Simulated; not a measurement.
Mulliken charges of `N#C[SiH2]Cl` from r2SCAN/def2-TZVPP (PBE0-D4/def2-TZVP geometry).

```csv
atom,x (Å),y (Å),z (Å),charge (e)
N1,0.718,-2.182,0.871,-0.058
C2,0.412,-1.147,0.468,-0.204
Si3,-0.052,0.521,-0.167,0.553
Cl4,-1.891,0.388,-1.028,-0.210
H5,0.952,0.912,-1.174,-0.041
H6,-0.097,1.443,0.983,-0.041
```

Q: By hand: the dipole of these point charges (1 e Å = 4.8032 D).

A: Σ q r = (0.208, 0.471, -0.015) e Å, of length 0.515 e Å = 2.47 D.

Q: How does the dipole of the full density compare? (An estimate is asked.)

A: Computed: (-0.014, 0.614, -0.157) e Å, 3.04 D; the point charges give 0.81 times that, at 28° from its direction.

Point charges leave out the atoms' own dipoles, such as those of lone pairs, and Mulliken's split depends on the basis, so the two needn't agree.

Wall times of runs on this molecule (6 atoms): PBE0-D4/def2-TZVPP single point, 2.1 s; PBE0-D4/def2-TZVP relaxation, 15 s; PBE0-D4/def2-TZVP vibrational analysis, 52 s. They ran on 2 threads (processor not recorded). The program was a development build.
